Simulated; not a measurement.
`CB1CN1` → B• + 2 C• + 6 H• + N•  (atomization)

Gas-phase electronic energies from the program, PBE0-D4/def2-TZVP geometries. CBS: MP2 limit from def2 TZ/QZ plus the TZ coupled-cluster correction, frozen cores. This one scheme is used for every species, atoms too. Functionals use def2-TZVPP. B3LYP here is the variant with VWN-RPA as its local correlation; programs differ in this. HSE06 is defined as in plane-wave codes. No spin–orbit coupling; open shells (•) take unrestricted orbitals. Spin–orbit coupling would lower the free atoms: a little for B, C.

```tsv
level	ΔE (kJ/mol)	difference from CCSD(T)/CBS
LDA (SPW92)	4472.2	592.0
PBE-D4	4007.7	127.5
revPBE-D4	3907.5	27.3
BLYP-D4	3911.0	30.8
r2SCAN-D4	3914.5	34.3
B97M-V	3919.0	38.8
PBE0-D4	3939.9	59.7
B3LYP-D4	3918.8	38.6
r2SCANh-D4	3894.1	13.9
r2SCAN0-D4	3864.9	-15.3
HSE06-D4	3942.9	62.7
BHLYP-D4	3806.6	-73.6
CAM-B3LYP-D4	3933.9	53.7
ωB97X-V	3911.5	31.3
ωB97M-V	3922.8	42.6
B2PLYP	3872.9	-7.3
PBE	3994.0	113.8
revPBE	3859.4	-20.8
BLYP	3880.1	-0.1
r2SCAN	3911.1	30.9
PBE0	3928.5	48.3
B3LYP	3896.9	16.7
r2SCANh	3890.6	10.4
r2SCAN0	3861.0	-19.2
HSE06	3932.4	52.2
BHLYP	3791.5	-88.7
LC-ωPBE	3920.4	40.2
HF/def2-SVP	2907.5	-972.7
CCSD/def2-SVP	3676.2	-204.0
CCSD(T)/def2-SVP	3714.7	-165.5
HF/def2-TZVPP	2853.0	-1027.2
SCS-MP2/def2-TZVPP	3834.8	-45.4
CCSD/def2-TZVPP	3729.8	-150.4
CCSD(T)/def2-TZVPP	3784.6	-95.6
HF/def2-QZVPP	2857.9	-1022.3
MP2/def2-QZVPP	3903.8	23.6
SCS-MP2/def2-QZVPP	3899.2	19.0
HF/CBS(def2)	2858.7	-1021.5
MP2/CBS(def2)	3942.9	62.7
CCSD/CBS(def2)	3825.4	-54.8
CCSD(T)/CBS	3880.2	0
```

Largest T1 diagnostic among the species: 0.014.

At CCSD(T), def2-SVP lies −165.5 kJ/mol from the extrapolated value and def2-TZVPP −95.6 kJ/mol: correlation converges slowly with the basis, and small sets miss more of it in the bonded molecule than in its fragments. From PBE to PBE0 (25 % exact exchange), in def2-TZVPP and without D4, ΔE moves by −65.6 kJ/mol: exact exchange takes away binding that semilocal exchange gives to molecules. The D4 term adds +21.8 kJ/mol with B3LYP and +11.4 kJ/mol with PBE0; it sums over pairs of atoms, weighted by their polarisabilities, and B3LYP, whose exchange is more repulsive, gets the larger term.

For atomizations the MP2-based limit and the directly extrapolated one differ by several kJ/mol either way, and by 10 to 25 for some Ge, Se and Sn compounds, so smaller differences from it don't rank the levels.

Wall times of runs on species here (10 atoms): revPBE-D4/def2-TZVPP single point, 2.3 s; PBE-D4/def2-TZVPP single point, 2.8 s; CCSD(T)/def2-SVP single point, 3.4 s; r2SCAN-D4/def2-TZVPP single point, 5 s; wB97M-V/def2-TZVPP single point, 12 s; PBE0-D4/def2-TZVP vibrational analysis, 2 min. They ran on 2 threads of Arm Neoverse V1. The hosts were shared, and the program was a development build.
